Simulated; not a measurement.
A set of 12 reactions (redistribution), with CCSD(T)/CBS values in kJ/mol:

| reaction | ΔE |
| --- | --- |
| `C=N[SiH](F)F` + `SC[TeH]` → `F[SiH](F)S` + `C=NC[TeH]` | -12.0 |
| `C[BH][AlH][OH]` + `CC#CC[SiH3]` → `CBCC#CC` + `[OH][AlH][SiH3]` | -51.0 |
| `[OH][SnH]([F])[F]` + `CN(C)[SiH]` → `C[N](C)[SnH]([OH])[F]` + `F[SiH]` | 29.2 |
| `[CH3][Al]([OH])[C](=N)N` + `CO[SiH2]N` → `C[O][Al]([CH3])[OH]` + `N=C(N)[SiH2]N` | -20.3 |
| `C[NH][GaH][CH3]` + `S[SiH2][GeH3]` → `[CH3][GaH][SiH2]S` + `C[NH][GeH3]` | 64.4 |
| `C[SiH2][AsH2]` + `[SiH3]C1=C[SiH2]1` → `C[SiH2]C1=C[SiH2]1` + `[SiH3][AsH2]` | -2.1 |
| `BCB(C)Cl` + `[CH3][Zn][N](C)C` → `BCB(C)C` + `C[N](C)[Zn][Cl]` | -51.8 |
| `O[Si](O)(O)O[SiH2]F` + `[F][GaH2]` → `F[SiH2]F` + `O[Si](O)(O)[O][GaH2]` | -24.0 |
| `[O]=[Mo]([OH])([F])([Cl])[Cl]` + `C[Si](O)(F)[SiH3]` → `[O]=[Mo]([F])([F])([Cl])[Cl]` + `C[Si](O)(O)[SiH3]` | 33.7 |
| `C[S][Mg][F]` + `N[SiH](Cl)[Si](N)(Cl)Cl` → `C[S][Mg][Cl]` + `N[SiH](F)[Si](N)(Cl)Cl` | -58.2 |
| `C[O][SnH2][CH]=N` + `CN[SiH2]F` → `C[NH][SnH2][O]C` + `N=C[SiH2]F` | 63.6 |
| `N#[C][AlH][Cl]` + `B/C=C(/O)F` → `N#[C][AlH][OH]` + `B/C=C(\F)Cl` | 53.7 |

Program: an electronic-structure code. Geometries: PBE0-D4/def2-TZVP. ΔE: electronic, gas phase. CBS: MP2 limit from def2 TZ/QZ plus the TZ coupled-cluster correction, frozen cores. This one scheme is used for every species. Double bonds are as drawn, so ΔE can hold a change between cis and trans. Functionals use def2-TZVPP. B3LYP here is the variant with VWN-RPA as its local correlation; programs differ in this. def2 core potentials past Kr. For As, Ga, Ge, Mg, Mo, Sn, Te outer-core shells are correlated without core-valence functions, which leaves a few kJ/mol of doubt a bond. Scalar relativity is left out up to krypton. One conformer a species, not always the lowest. Close contacts that the SMILES don't draw, and that count in the energies: S···Ga 2.84 Å in `[CH3][GaH][SiH2]S`; Ga···O 2.20 Å in `O[Si](O)(O)[O][GaH2]`.

Problem. Give the mean, mean absolute and largest difference (level minus CCSD(T)/CBS, kJ/mol) for: PBE-D4, r2SCAN-D4, PBE0-D4, B3LYP-D4, ωB97X-V, ωB97M-V, B2PLYP, PBE, PBE0, B3LYP, CCSD(T)/def2-TZVPP, HF/def2-QZVPP, SCS-MP2/def2-QZVPP, CCSD/CBS(def2). (An estimate is asked.)

Solution. Computed: 
| level | mean | mean absolute | largest |
| --- | --- | --- | --- |
| PBE-D4 | 0.3 | 9.0 | -17.5 |
| r2SCAN-D4 | -0.3 | 6.8 | 16.6 |
| PBE0-D4 | 0.4 | 6.4 | 11.7 |
| B3LYP-D4 | 2.0 | 4.1 | 15.0 |
| ωB97X-V | 1.0 | 2.8 | 8.3 |
| ωB97M-V | 1.2 | 3.3 | 7.5 |
| B2PLYP | 1.8 | 3.2 | 9.2 |
| PBE | 0.7 | 8.5 | 17.7 |
| PBE0 | 0.7 | 6.2 | 12.9 |
| B3LYP | 2.4 | 4.8 | 16.8 |
| CCSD(T)/def2-TZVPP | -0.3 | 2.0 | 6.9 |
| HF/def2-QZVPP | 2.9 | 12.8 | -30.8 |
| SCS-MP2/def2-QZVPP | 1.2 | 1.9 | 4.5 |
| CCSD/CBS(def2) | 0.4 | 2.5 | -5.7 |

The largest T1 diagnostic in the set is 0.024, for `[O]=[Mo]([OH])([F])([Cl])[Cl]` (customary mark 0.02).

CCSD(T)/CBS is a level of theory with its own doubt, and the functionals carry their triple-zeta basis error, so these figures describe this set and don't rank the functionals.

Wall-clock times of runs on species here (3 to 15 atoms): PBE-D4/def2-TZVPP single point (48 runs), 0.45 to 14 s each on 2 to 8 threads, plus one NVIDIA H100 GPU for 7 of the runs; B3LYP-D4/def2-TZVPP single point (48 runs), 0.5 to 23 s each on 2 to 8 threads, plus one NVIDIA H100 GPU for 7 of the runs; CCSD(T)/def2-QZVPP single point (5 runs), 4.4 to 20 s each on 2 to 4 threads, plus one NVIDIA H100 GPU for 3 of the runs; wB97M-V/def2-TZVPP single point (48 runs), 1.6 to 37 s each on 2 to 8 threads, plus one NVIDIA H100 GPU for 7 of the runs; PBE0-D4/def2-TZVP relaxation (48 runs), 2.6 s to 3.8 min each on 2 to 8 threads, plus one NVIDIA H100 GPU for 9 of the runs; PBE0-D4/def2-TZVP vibrational analysis (34 runs), 3.7 s to 5.3 min each on 2 to 8 threads, plus one NVIDIA H100 GPU for 2 of the runs. They ran on various AMD EPYC, Arm Neoverse and Intel Xeon processors (where recorded). Some hosts and some GPUs were shared with other jobs. The program was a development build.
